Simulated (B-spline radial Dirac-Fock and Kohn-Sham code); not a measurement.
Ra²⁷⁺: scattering cross sections and density moments

System: the Ra²⁷⁺ ion, configuration [Kr] 4d10 4f14 5s1.

Model: Dirac-Fock densities. Program: a radial finite-basis atomic code.

```
Sum of ⟨r⟩                          : 15.69 bohr
Sum of ⟨r²⟩                         : 6.024 bohr²
Sum of ⟨1/r⟩                        : 699.37 per bohr
Langevin diamagnetic susceptibility : -4.77 × 10⁻⁶ cm³/mol
Lamb shielding (α²/3)Σ⟨1/r⟩         : 12410 ppm
```

Coherent scattering is the Thomson cross section weighted by f₀², without anomalous dispersion; incoherent scattering is Klein-Nishina weighted by S. The Lamb formula is the non-relativistic shielding expression. Electron correlation is left out. A dash stands where the photon energy is too low for the impulse approximation behind that column.

| hν (keV) | coherent (b) | incoherent (b) | incoherent per electron (b) |
| --- | --- | --- | --- |
| 2 | 2429 | – | – |
| 8.0478 | 1887 | 3.583 | 0.0587 |
| 10 | 1668 | 4.889 | 0.0802 |
| 17.4793 | 1009 | 9.507 | 0.156 |
| 30 | 520.9 | 15.10 | 0.248 |
| 50 | 255.0 | 19.99 | 0.328 |
| 100 | 84.32 | 23.15 | 0.379 |
| 1000 | 1.232 | 12.68 | 0.208 |

Incoherent scattering overtakes coherent scattering between 100 and 1000 keV.

Values without a named source are computed, but for edge energies of neutral atoms, which are taken from tables.
